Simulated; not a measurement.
# Nudged elastic band run: BBrFH3

The input (input.yaml):

```yaml
crystal:
  periodic: [false, false, false]
  atoms:
    - { symbol: B, position_ang: [-0.006229, 0.26591, -0.045451] }
    - { symbol: F, position_ang: [-0.01684, 0.724062, 1.21155] }
    - { symbol: H, position_ang: [1.074329, 0.166493, -0.598156] }
    - { symbol: H, position_ang: [-1.081736, 0.096153, -0.590808] }
    - { symbol: Br, position_ang: [0.090784, -2.581081, 0.825962] }
    - { symbol: H, position_ang: [0.084393, -1.954737, 2.119204] }
basis:
  gaussian: { orbitals: def2-SVP }
hamiltonian:
  xc: pbe
  dispersion: d4
neb:
  order_check: false
  images: 9
  f_tol: 0.03
  max_iterations: 60
  final_atoms:
    - { symbol: B, position_ang: [0.01515379, -0.36492013, -0.07295342] }
    - { symbol: F, position_ang: [0.00823513, 0.12808021, 1.6597987] }
    - { symbol: H, position_ang: [1.06668335, 0.08590565, -0.46173751] }
    - { symbol: H, position_ang: [-1.06770767, 0.01597566, -0.45036364] }
    - { symbol: Br, position_ang: [0.08184824, -2.333358, 0.33857881] }
    - { symbol: H, position_ang: [0.04048816, -0.81488338, 1.90897806] }
  initial_path:
    images:
      - { positions_ang: [[-0.006229, 0.26591, -0.045451], [-0.01684, 0.724062, 1.21155], [1.074329, 0.166493, -0.598156], [-1.081736, 0.096153, -0.590808], [0.090784, -2.581081, 0.825962], [0.084393, -1.954737, 2.119204]] }
      - { positions_ang: [[-0.00531592, 0.21351236, -0.03545512], [-0.01348892, 0.5772945, 1.30413429], [1.06511738, 0.13540961, -0.59680621], [-1.07193344, 0.07822799, -0.59054552], [0.09296968, -2.50893172, 0.80559197], [0.07735222, -1.77871275, 2.03538159]] }
      - { positions_ang: [[-0.00440284, 0.16111473, -0.02545925], [-0.01013784, 0.43052701, 1.39671859], [1.05590575, 0.10432621, -0.59545642], [-1.06213089, 0.06030298, -0.59028305], [0.09515537, -2.43678243, 0.78522195], [0.07031145, -1.60268849, 1.95155918]] }
      - { positions_ang: [[-0.00348976, 0.10871709, -0.01546337], [-0.00678676, 0.28375951, 1.48930288], [1.04669413, 0.07324282, -0.59410663], [-1.05232833, 0.04237797, -0.59002057], [0.09734105, -2.36463315, 0.76485192], [0.06327067, -1.42666424, 1.86773677]] }
      - { positions_ang: [[-0.00257667, 0.05631945, -0.00546749], [-0.00343568, 0.13699201, 1.58188717], [1.03748251, 0.04215943, -0.59275684], [-1.04252577, 0.02445296, -0.5897581], [0.09952673, -2.29248386, 0.7444819], [0.05622989, -1.25063999, 1.78391436]] }
      - { positions_ang: [[-0.00166359, 0.00392181, 0.00452838], [-8.461e-05, -0.00977548, 1.67447146], [1.02827088, 0.01107603, -0.59140705], [-1.03272321, 0.00652795, -0.58949562], [0.10171241, -2.22033458, 0.72411187], [0.04918912, -1.07461573, 1.70009195]] }
      - { positions_ang: [[0.00169988, -0.06984657, -0.01096798], [0.00157934, 0.01779565, 1.67153691], [1.03595338, 0.02604196, -0.56547314], [-1.03972011, 0.00841749, -0.56166922], [0.09773958, -2.24293926, 0.64700526], [0.04744893, -1.02266926, 1.74186918]] }
      - { positions_ang: [[0.00506336, -0.14361496, -0.02646434], [0.00324329, 0.04536679, 1.66860236], [1.04363587, 0.04100788, -0.53953924], [-1.046717, 0.01030703, -0.53384283], [0.09376674, -2.26554395, 0.56989864], [0.04570874, -0.97072279, 1.7836464]] }
      - { positions_ang: [[0.00842684, -0.21738335, -0.0419607], [0.00490723, 0.07293793, 1.6656678], [1.05131837, 0.0559738, -0.51360533], [-1.05371389, 0.01219658, -0.50601643], [0.08979391, -2.28814863, 0.49279203], [0.04396854, -0.91877632, 1.82542362]] }
      - { positions_ang: [[0.01179032, -0.29115174, -0.05745706], [0.00657118, 0.10050907, 1.66273325], [1.05900086, 0.07093972, -0.48767142], [-1.06071078, 0.01408612, -0.47819003], [0.08582107, -2.31075332, 0.41568542], [0.04222835, -0.86682985, 1.86720084]] }
      - { positions_ang: [[0.01515379, -0.36492013, -0.07295342], [0.00823513, 0.12808021, 1.6597987], [1.06668335, 0.08590565, -0.46173751], [-1.06770767, 0.01597566, -0.45036364], [0.08184824, -2.333358, 0.33857881], [0.04048816, -0.81488338, 1.90897806]] }
```

Command:

```bash
$ dft run input.yaml --threads 1 --pin off --max-ram 2048MiB --backend cpu --events-out ev --progress --plain --runs-dir out
```

Output, in part (warnings, iteration lines, the closing report on the highest movable image, with atoms numbered from 0):

```
NEB end point (image 0): max|allowed force component| = 4.519e-3 eV/Å (the criterion of neb.relax_end_points is 1.000e-2)
NEB end point (image 10): max|allowed force component| = 3.521e-3 eV/Å (the criterion of neb.relax_end_points is 1.000e-2)
NEB iter   1: max|band force component| = 5.278e0 eV/Å  barrier→ = 1.8322 eV  barrier← = 1.3203 eV  Δτ_max = 0.1979 Å  (264 SCF iters)
NEB iter   2: max|band force component| = 2.528e0 eV/Å  barrier→ = 0.8225 eV  barrier← = 0.3105 eV  Δτ_max = 0.1605 Å  (267 SCF iters)
NEB iter   3: max|band force component| = 1.254e0 eV/Å  barrier→ = 0.7275 eV  barrier← = 0.2155 eV  Δτ_max = 0.2000 Å  (252 SCF iters)
NEB iter   4: max|band force component| = 2.594e0 eV/Å  barrier→ = 1.0244 eV  barrier← = 0.5125 eV  Δτ_max = 0.1000 Å  (254 SCF iters)
NEB iter   5: max|band force component| = 2.231e0 eV/Å  barrier→ = 0.9528 eV  barrier← = 0.4409 eV  Δτ_max = 0.1003 Å  (243 SCF iters)
NEB iter   6: max|band force component| = 1.691e0 eV/Å  barrier→ = 0.8683 eV  barrier← = 0.3563 eV  Δτ_max = 0.1012 Å  (250 SCF iters)
NEB iter   7: max|band force component| = 8.891e-1 eV/Å  barrier→ = 0.6950 eV  barrier← = 0.1830 eV  Δτ_max = 0.1018 Å  (239 SCF iters)
NEB iter   8: max|band force component| = 7.780e-1 eV/Å  barrier→ = 0.6448 eV  barrier← = 0.1328 eV  Δτ_max = 0.1012 Å  (247 SCF iters)
NEB iter   9: max|band force component| = 2.327e-1 eV/Å  barrier→ = 0.6265 eV  barrier← = 0.1146 eV  CI = image 8  Δτ_max = 0.0697 Å  (234 SCF iters)
NEB iter  10: max|band force component| = 2.412e-1 eV/Å  barrier→ = 0.6298 eV  barrier← = 0.1178 eV  CI = image 8  Δτ_max = 0.0349 Å  (240 SCF iters)
NEB iter  11: max|band force component| = 2.684e-1 eV/Å  barrier→ = 0.6306 eV  barrier← = 0.1187 eV  CI = image 8  Δτ_max = 0.0174 Å  (241 SCF iters)
NEB iter  12: max|band force component| = 4.404e-2 eV/Å  barrier→ = 0.6308 eV  barrier← = 0.1189 eV  CI = image 8  Δτ_max = 0.0284 Å  (221 SCF iters)
NEB iter  13: max|band force component| = 7.584e-2 eV/Å  barrier→ = 0.6310 eV  barrier← = 0.1190 eV  CI = image 8  Δτ_max = 0.0143 Å  (239 SCF iters)
NEB iter  14: max|band force component| = 3.540e-2 eV/Å  barrier→ = 0.6310 eV  barrier← = 0.1190 eV  CI = image 8  Δτ_max = 0.0088 Å  (190 SCF iters)
NEB iter  15: max|band force component| = 6.332e-3 eV/Å  barrier→ = 0.6310 eV  barrier← = 0.1190 eV  CI = image 8  Δτ_max = 0.0000 Å  (396 SCF iters)
Total energy: -73463.00859252 eV, -2699.7157707596 hartree
Atom 0 at     0.009608    -0.191060     0.042498 Å, force    -0.000499     0.002851    -0.006578 eV/Å
Atom 1 at     0.004673     0.159350     1.548767 Å, force     0.001422    -0.001144     0.000647 eV/Å
Atom 2 at     1.070392     0.089462    -0.464137 Å, force    -0.000555     0.000321     0.001424 eV/Å
Atom 3 at    -1.072078     0.017717    -0.454650 Å, force     0.001448    -0.001563     0.002803 eV/Å
Atom 4 at     0.084522    -2.317255     0.574097 Å, force     0.000176    -0.001460     0.000017 eV/Å
Atom 5 at     0.047584    -1.041414     1.675725 Å, force    -0.001993     0.000995     0.001687 eV/Å
Dipole moment:     0.003939    -0.087981     0.157275 e Å
```

It converged. A vibrational analysis at the climbing image gives one clearly imaginary mode, 643i cm⁻¹: a first-order saddle point. The orbitals stay closed-shell, which can raise the energy where a bond breaks towards radicals; this wasn't checked here.

Final band (atoms are numbered from 1 in the order of the input):

```csv
image,path coordinate (Å),energy (eV),Br5–H6 (Å),B1–Br5 (Å),F2–H6 (Å)
0,0.00,0.00,1.44,2.98,2.83
1,0.18,0.00,1.44,2.98,2.60
2,0.37,0.01,1.44,2.95,2.39
3,0.55,0.04,1.44,2.86,2.20
4,0.74,0.09,1.44,2.74,2.00
5,0.92,0.19,1.45,2.59,1.81
6,1.10,0.35,1.48,2.43,1.61
7,1.29,0.54,1.56,2.30,1.41
8,1.47,0.63,1.69,2.19,1.21
9,1.71,0.55,1.92,2.08,1.04
10,1.95,0.51,2.18,2.01,0.98
```

The run took 3.1 min on 1 thread of Arm Neoverse V2, with other jobs on the host, peak memory 0.16 GiB.
